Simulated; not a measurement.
Consider the ligand exchange at the Si–N bond: `F[SiH](F)N[SiH](Cl)Cl` + `C=C[SiH2]S` → `C=C[SiH2]S[SiH](F)F` + `N[SiH](Cl)Cl`.

Program: an electronic-structure code. Geometries: PBE0-D4/def2-TZVP. ΔE: electronic, gas phase. CBS: MP2 limit from def2 TZ/QZ plus the TZ coupled-cluster correction, frozen cores. DFT in def2-TZVPP. One conformer a species, not always the lowest.

`F[SiH](F)N[SiH](Cl)Cl`:

Cartesian coordinates in Å:
```
F 2.311 0.743 0.333
Si 0.964 1.152 -0.391
F 1.341 1.630 -1.855
N -0.064 -0.195 -0.599
Si -0.880 -1.142 0.562
Cl -2.884 -1.184 0.177
Cl -0.527 -0.265 2.369
H 0.378 2.268 0.358
H -0.206 -0.463 -1.565
H -0.433 -2.543 0.612
```

`C=C[SiH2]S`:

Cartesian coordinates in Å:
```
C -0.144 -1.015 1.424
C -0.703 -0.439 0.363
Si 0.059 1.029 -0.475
S 0.518 0.633 -2.528
H 0.782 -0.642 1.852
H -0.582 -1.880 1.913
H -1.628 -0.854 -0.034
H 1.272 1.411 0.296
H -0.878 2.179 -0.554
H 1.304 -0.423 -2.257
```

`C=C[SiH2]S[SiH](F)F`:

Z-matrix (Å, degrees):
```
Si
C 1 1.848
S 1 2.163 2 111.6
H 1 1.484 2 112.8 3 114.7
H 1 1.483 2 109.3 3 -121.9
C 2 1.331 1 121.5 3 116.5
H 2 1.088 1 119.4 3 -62.3
Si 3 2.098 1 99.8 2 -48.4
H 6 1.086 2 122.1 1 -179.4
H 6 1.086 2 121.7 1 0.1
F 8 1.588 3 111.2 1 -40.2
F 8 1.586 3 112.1 1 78.1
H 8 1.471 3 110.2 1 -161.5
```

`N[SiH](Cl)Cl`:

```xyz
7

N     0.212   -1.089    0.081
Si   -0.168    0.558    0.140
Cl    1.563    1.574    0.514
Cl   -0.955    1.333   -1.593
H     1.035   -1.409   -0.403
H    -0.524   -1.777    0.064
H    -1.163    0.810    1.196
```

| level | ΔE (kJ/mol) |
| --- | --- |
| r2SCAN-D4 | 2.8 |
| PBE0-D4 | 0.4 |
| ωB97X-V | 6.2 |
| CCSD/CBS(def2) | 11.4 |

Task: What does CCSD(T)/CBS give? (Estimate.)

Result: the program gave: +8.8 kJ/mol. The listed levels differ from it by -6.0, -8.4, -2.6, 2.6 kJ/mol.

Largest T1 diagnostic among the species: 0.012.

The D4 term adds −4.0 kJ/mol with B3LYP and −2.3 kJ/mol with PBE0; it sums over pairs of atoms, weighted by their polarisabilities, and B3LYP, whose exchange is more repulsive, gets the larger term. In def2-TZVPP, CCSD(T) changes the Hartree–Fock value by −8.4 kJ/mol (the triples alone add −2.7 kJ/mol) and MP2 changes it by −12.5 kJ/mol.

B3LYP here is the variant with VWN-RPA as its local correlation; programs differ in this.

CCSD(T)/CBS has its own doubt, a few kJ/mol and more with outer-core shells, so smaller differences from it don't rank the levels.

Wall times of runs on species here (7 to 13 atoms): PBE0-D4/def2-TZVPP single point (4 runs), 1.7 to 4.7 s each on 2 threads, plus one NVIDIA H100 GPU for 2 of the runs; wB97X-V/def2-TZVPP single point (4 runs), 2.2 to 13 s each on 2 threads, plus one NVIDIA H100 GPU for 2 of the runs; CCSD(T)/def2-TZVPP single point (4 runs), 4.2 s to 2 min each on 2 threads, plus one NVIDIA H100 GPU for 3 of the runs; PBE0-D4/def2-TZVP vibrational analysis (2 runs), 90 s to 3.6 min each on 2 threads. They ran on AMD EPYC 7R13 or Arm Neoverse V1. The hosts and some GPUs were shared, and the program was a development build.
